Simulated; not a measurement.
Pulling on the C3–H4 bond in CH4Sn (SMILES [CH3][SnH]) (multiplicity 1 held, fragments rigid). Energies count from the point at 1.093 Å.
Geometry at that point (charge 0, multiplicity 1):
```xyz
6

Sn     0.0098     0.2505     0.2452
H     -0.3459     1.4134    -1.0648
C     -0.0133    -1.4564    -1.1581
H      0.7372    -1.2942    -1.9360
H     -0.9867    -1.5032    -1.6533
H      0.1836    -2.4027    -0.6567
```

Restricted levels (R-, RO-) in cc, def2 and unpolarised 6-31G sets keep to the state of the molecule at rest. Active spaces are followed from a long bond inwards. Curves can end on different states.

Correlated levels freeze the cores. Filled d and f shells under p-block atoms count as core.

Codes used: the program.  In def2 rows elements past Kr take small-core potentials, without spin–orbit coupling.

R-PBE/def2-TZVPP gives 128.13 kcal/mol for the energy at R = 3.498 Å.

Question: Predict the shift from PBE, with its sign, for: R-r2SCAN/def2-TZVPP, R-B3LYP/def2-TZVPP, R-wB97X-V/def2-TZVPP, R-MP2/def2-TZVPP, R-CCSD(T)/def2-TZVPP, SC-NEVPT2 on CASSCF(2,2)/def2-TZVPP, FIC-MRCISD+Q on CASSCF(2,2)/def2-TZVPP.

Answer: R-r2SCAN/def2-TZVPP 8.23; R-B3LYP/def2-TZVPP 9.54; R-wB97X-V/def2-TZVPP 34.10; R-MP2/def2-TZVPP 20.14; R-CCSD(T)/def2-TZVPP -33.96; SC-NEVPT2 on CASSCF(2,2)/def2-TZVPP -19.85; FIC-MRCISD+Q on CASSCF(2,2)/def2-TZVPP -18.93 kcal/mol. 4 of 7 lie above PBE; the widest gap is to R-wB97X-V/def2-TZVPP. R-CCSD(T) falls well below both multireference levels here because coupled cluster on a closed-shell reference breaks down at so long a bond, where its curve tends to turn over: that value is a failure of the method, not the bond's true energy.

Doubts at one or more of the structures used: a restricted determinant that unrestricted orbitals would lower (R-PBE/def2-TZVPP, R-r2SCAN/def2-TZVPP, R-B3LYP/def2-TZVPP, R-wB97X-V/def2-TZVPP, R-MP2/def2-TZVPP, R-CCSD(T)/def2-TZVPP); other coupled-cluster roots lie near (R-CCSD(T)/def2-TZVPP); T1 above 0.05 (R-CCSD(T)/def2-TZVPP).
